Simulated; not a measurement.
`C[N](C)[Mg][OH]` → `C[N](C)[Mg]`• + `[OH]`• at 298.15 K and 1 bar (homolysis of the Mg–O bond).

Isolated molecules relaxed with PBE0-D4/def2-TZVP; ΔE leaves out vibrations. CCSD(T)/CBS adds triple-zeta CCSD(T) − MP2 to the extrapolated MP2 energy (def2 sets, frozen cores). This one scheme is used for every species. Open shells (•) are unrestricted, without spin–orbit coupling. For Mg outer-core shells are correlated without core-valence functions, which leaves a few kJ/mol of doubt a bond. Each species was taken in one conformer, which may not be the lowest.

| species | CCSD(T)/CBS energy (Eh) | H − E (kJ/mol) | S (J/(mol·K)) |
| --- | --- | --- | --- |
| `C[N](C)[Mg][OH]` | -410.13497 | 268.7 | 373.4 |
| `C[N](C)[Mg]`• | -334.27380 | 228.6 | 312.3 |
| `[OH]`• | -75.67771 | 31.1 | 184.0 |

H − E and S are ideal-gas, rigid-rotor, harmonic terms from PBE0-D4/def2-TZVP, for one conformer and one mirror image of each species, with the whole ground term of open shells counted as degenerate. 1 Eh = 2625.50 kJ/mol, R = 8.31446 J/(mol·K).

Question: By hand: ΔE, ΔH, ΔS and ΔG.

Answer: ΔE = (-334.27380) + (-75.67771) − (-410.13497) = 0.18346 Eh = 481.7 kJ/mol. Δ(H − E) = 228.6 + 31.1 − 268.7 = -9.0, so ΔH = 472.7 kJ/mol. ΔS = 312.3 + 184.0 − 373.4 = 122.9 J/(mol·K). ΔG = 472.7 − 298.15 × (122.9)/1000 = 436.1 kJ/mol.

Question: By hand: the equilibrium constant, and the temperature at which ΔG would vanish if ΔH and ΔS stayed fixed.

Answer: log₁₀ K = −ΔG/(RT ln 10) = -76.4. ΔG = 0 at ΔH/ΔS = 3846 K, far beyond where these terms or the molecules hold.

The number of gas molecules changes by +1, which sets the sign of ΔS. A doubt of 5 kJ/mol in ΔE shifts log₁₀ K by 0.9 here. Other conformers and mirror images would add mixing entropy, several J/(mol·K) or more a flexible species. These are equilibria of isolated gas molecules and say nothing of rates. Largest T1 diagnostic: 0.012 (customary marks: 0.02 for closed shells, 0.045 for open ones).

Wall-clock times of runs on species here (2 to 12 atoms): PBE0-D4/def2-TZVP relaxation (3 runs), 1.4 s to 2.5 min each; PBE0-D4/def2-TZVP vibrational analysis (3 runs), 2.7 s to 11 min each. They ran on 2 to 4 threads of AMD EPYC 7R13 or Arm Neoverse V1 (where recorded). Some hosts were shared, and the program was a development build.
